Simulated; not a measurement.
Consider the cleavage of the Si–Al bond: `C[SiH2][Al]([CH3])[Cl]` + `[SH][Ti]([Cl])([Cl])[Cl]` → `C[SiH2][S][Ti]([Cl])([Cl])[Cl]` + `[CH3][AlH][Cl]`.

Calculated with an electronic-structure code (gas phase, PBE0-D4/def2-TZVP geometries, no zero-point term in ΔE). CCSD(T)/CBS adds triple-zeta CCSD(T) − MP2 to the extrapolated MP2 energy (def2 sets, frozen cores). DFT in def2-TZVPP. B3LYP here is the variant with VWN-RPA as its local correlation; programs differ in this. For Ti outer-core shells are correlated without core-valence functions, which leaves a few kJ/mol of doubt a bond. Scalar relativity is left out up to krypton. One conformer a species, not always the lowest.

| level | ΔE (eV) |
| --- | --- |
| B3LYP-D4 | -0.82 |
| r2SCAN | -0.78 |

Problem. What does CCSD(T)/CBS give? (An estimate is asked.)

Solution. Computed: -0.87 eV. The listed levels differ from it by 0.05, 0.09 eV.

Largest T1 diagnostic among the species: 0.026, so the coupled-cluster value is less sure than usual.

The D4 term adds −0.15 eV with B3LYP and −0.08 eV with PBE0; it sums over pairs of atoms, weighted by their polarisabilities, and B3LYP, whose exchange is more repulsive, gets the larger term. From PBE to PBE0 (25 % exact exchange), in def2-TZVPP and without D4, ΔE moves by −0.06 eV. In def2-TZVPP, CCSD(T) changes the Hartree–Fock value by −0.05 eV (the triples alone add −0.04 eV) and MP2 changes it by −0.22 eV.

CCSD(T)/CBS has its own doubt, a few kJ/mol and more with outer-core shells, so smaller differences from it don't rank the levels.

Wall times of runs on species here (6 to 13 atoms): PBE0-D4/def2-TZVPP single point (4 runs), 2.2 to 8.6 s each on 2 to 4 threads, plus one NVIDIA H100 GPU for one of the runs; PBE0-D4/def2-TZVP vibrational analysis (3 runs), 58 s to 3.7 min each on 2 to 4 threads, plus one NVIDIA H100 GPU for one of the runs. The processor was AMD EPYC 9R45 (where recorded). Some hosts and some GPUs were shared, so the times are rough. The program was a development build.
